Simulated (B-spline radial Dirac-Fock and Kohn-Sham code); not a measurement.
# Form factor and incoherent scattering function of Ac⁶⁺

System: Ac⁶⁺, configuration [Xe] 4f14 5d10 6s2 6p3.

Input file task.json (cfg lists n, l and occupation; rrms is the nuclear radius in fm):

```json
{"items": [{
  "Z": 89,
  "q": 6,
  "cfg": [[1, 0, 2], [2, 0, 2], [2, 1, 6], [3, 0, 2], [3, 1, 6], [3, 2, 10], [4, 0, 2], [4, 1, 6], [4, 2, 10], [4, 3, 14], [5, 0, 2], [5, 1, 6], [5, 2, 10], [6, 0, 2], [6, 1, 3]],
  "A": 227,
  "rrms": 5.6697,
  "do": ["scatter"],
  "s": [0.0, 0.05, 0.1, 0.15, 0.2, 0.25, 0.3, 0.35, 0.4, 0.45, 0.5, 0.6, 0.7, 0.8, 0.9, 1.0, 1.1, 1.2, 1.4, 1.6, 1.8, 2.0, 2.5, 3.0, 3.5, 4.0, 5.0, 6.0],
  "pz": [0, 0.1, 0.2, 0.3, 0.4, 0.5, 0.6, 0.8, 1.0, 1.2, 1.4, 1.6, 1.8, 2.0, 2.5, 3.0, 4.0, 5.0, 7.0, 10.0, 15.0, 20.0, 30.0, 40.0, 60.0, 100.0],
  "hv_scatter": [1000, 10000, 17479.3, 30000, 100000, 200000, 500000, 1000000]
}]}
```

Launch: `python xray_run.py task.json out`

These are calculated numbers from a radial B-spline solver; the model is Dirac-Fock orbitals of the configuration average with a finite nucleus. f₀ is the Fourier transform of the spherical electron density, S the Waller-Hartree incoherent function, and s = sin θ/λ. The electron scattering factor follows from the Mott-Bethe formula f_e = 0.023934 Å⁻¹·(Z − f₀)/s².

```tsv
s (Å⁻¹)	f₀	S	f_e (Å)
0	83.000	0.000	–
0.05	82.322	0.678	63.935
0.1	80.396	2.489	20.593
0.15	77.509	4.931	12.224
0.2	74.028	7.547	8.958
0.25	70.300	10.081	7.161
0.3	66.580	12.450	5.962
0.35	63.018	14.657	5.076
0.4	59.678	16.733	4.386
0.45	56.572	18.716	3.833
0.5	53.688	20.636	3.381
0.6	48.517	24.329	2.691
0.7	44.052	27.815	2.195
0.8	40.202	31.059	1.825
0.9	36.863	34.021	1.541
1	33.927	36.669	1.318
1.1	31.300	39.008	1.141
1.2	28.920	41.088	0.999
1.4	24.781	44.719	0.784
1.6	21.421	47.925	0.632
1.8	18.816	50.850	0.518
2	16.873	53.549	0.432
2.5	13.857	59.358	0.288
3	11.815	63.742	0.205
3.5	9.930	66.914	0.154
4	8.250	69.292	0.121
5	5.989	72.725	0.079
6	4.907	75.113	0.056
```

f₀ starts at the number of electrons, 83, and has fallen to half at s ≈ 0.77 Å⁻¹. The sum of ⟨r²⟩ over the electrons is 37.33 bohr². For an ion f_e diverges as s goes to zero, because of the net charge.
